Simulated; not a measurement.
CH$_{8}$BNOSi (`CB(N)O[SiH3]`). The species carries charge 0 and has multiplicity 1.

Cartesian coordinates in Å:
```
C 1.0987 -0.8053 -0.6360
B -0.0320 -0.6107 0.4452
N -0.3184 -1.5880 1.4076
O -0.7930 0.5421 0.4862
Si -0.8004 1.9052 -0.4220
H 1.8474 -0.0092 -0.5633
H 1.6227 -1.7594 -0.5521
H 0.6835 -0.7438 -1.6478
H -1.0400 -1.4651 2.0968
H 0.1732 -2.4603 1.4671
H -1.0954 1.5977 -1.8477
H -1.8580 2.7934 0.1173
H 0.5118 2.6035 -0.3514
```

List the harmonic frequencies (cm⁻¹, unscaled) at PBE0-D4/def2-TZVP. (Best estimate.)

Computed: 55, 97, 116, 119, 326, 387, 449, 470, 617, 663, 726, 744, 828, 865, 910, 955, 956, 978, 1048, 1280, 1371, 1388, 1462, 1473, 1629, 2213, 2215, 2243, 3039, 3100, 3129, 3634, 3744.

Is this a minimum?

Yes, all 33 modes are real.

Give the ideal-gas thermochemistry at 298.15 K and 1 bar (rigid rotor, harmonic oscillator; point group Cs, symmetry number 1).

Zero-point energy 258.5 kJ/mol; H(298) − E = 281.7 kJ/mol; entropy 362.7 J/(mol·K), of which translation 164.8, rotation 111.8, vibration 86.0; G(298) − E = 173.6 kJ/mol. Modes under 100 cm⁻¹ are hindered rotations or soft bends, so the harmonic entropy is rough.

And at 400, 500, 600, 800 and 1000 K?


| T (K) | H − E (kJ/mol) | S (J/mol/K) | G − E (kJ/mol) |
| --- | --- | --- | --- |
| 400 | 295.4 | 402.0 | 134.6 |
| 500 | 311.3 | 437.3 | 92.6 |
| 600 | 329.2 | 469.9 | 47.3 |
| 800 | 369.6 | 527.8 | -52.6 |
| 1000 | 414.6 | 577.9 | -163.3 |

Wall-clock times of runs on this molecule (13 atoms): PBE0-D4/def2-TZVP relaxation, 94 s; PBE0-D4/def2-TZVP vibrational analysis, 2.8 min. They ran on 4 threads (processor not recorded). The program was a development build.
